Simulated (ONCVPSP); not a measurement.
Fr (Z = 87): variants of one ONCV potential

Base potential:

ONCVPSP 4.0.1 input, shortened (lines: element, Z, core and valence counts, functional; n l f; lmax; l rc ep ncon nbas qcut; lloc lpopt rc5 dvloc0; l nproj debl; icmod fcfact rcfact), PBE, fully relativistic:

```
  Fr 87.00   13    3        4      upf
    1    0    2.00
    2    0    2.00
    2    1    6.00
    3    0    2.00
    3    1    6.00
    3    2   10.00
    4    0    2.00
    4    1    6.00
    4    2   10.00
    4    3   14.00
    5    0    2.00
    5    1    6.00
    5    2   10.00
    6    0    2.00
    6    1    6.00
    7    0    1.00
    2
    0    2.80    0.00    4    7    5.20
    1    2.95    0.00    3    6    5.30
    2    2.90    0.04    4    7    3.90
    4    5    1.95    4.00
    0    2    2.40
    1    2    1.70
    2    2    3.80
    3    2.75    1.30
```

Open shells are filled in proportion to 2j + 1.

Cutoffs, loose and tight: the cutoffs (Ha) at which the residual kinetic energy of the hardest occupied pseudo-wave falls to 1 and 0.1 mHa per electron. They do not see the model core or the augmentation charge, which bear on the density cutoff. Test errors are all-electron minus pseudo excitation energies from the reference, over the configurations 6s2 6p6 7s0; 6s2 6p6 7s0.5; 6s2 6p6 7s0 7p1; 6s2 6p5 7s1. A dash means not determined; rows that change the core or the reference have their own tests.

For the base: The cutoffs count occupied waves only; projector 2 of the d channel, the hardest unoccupied one, needs 20 Ha at the loose tolerance.

```
     change    outcome  cutoff, loose  cutoff, tight  bound ghosts  GHOST(+) flags above zero  largest test error (meV)
       base  generated         7.7 Ha         9.3 Ha          none                          s                       -13
p: qcut 3.2  generated         7.7 Ha         9.3 Ha          none                          s                       -26
  p: qcut 4  generated         7.7 Ha         9.3 Ha          none                          s                       -22
p: qcut 4.5  generated         7.7 Ha         9.3 Ha          none                          s                       -18
  p: qcut 6  generated         7.8 Ha         9.8 Ha          none                          s                       -11
p: qcut 6.7  generated         8.0 Ha        10.0 Ha          none                          s                       -11
p: qcut 7.2  generated         8.2 Ha          10 Ha          none                          s                      -9.9
p: qcut 7.7  generated         8.2 Ha          10 Ha          none                          s                      -9.9
```

Reading the sweep of the qcut of the p channel (base included, trends over the rows without a ghost): The loose cutoff stays near 7.8 Ha. The median size of the test errors (rows with all tests solved) is not monotonic: lowest 0.3 meV at 7.2 1/bohr, highest 1.5 meV at 3.2 1/bohr.

Cost: 6 timed runs behind this needed 5.7 s of wall time each, on one thread (processor not recorded).
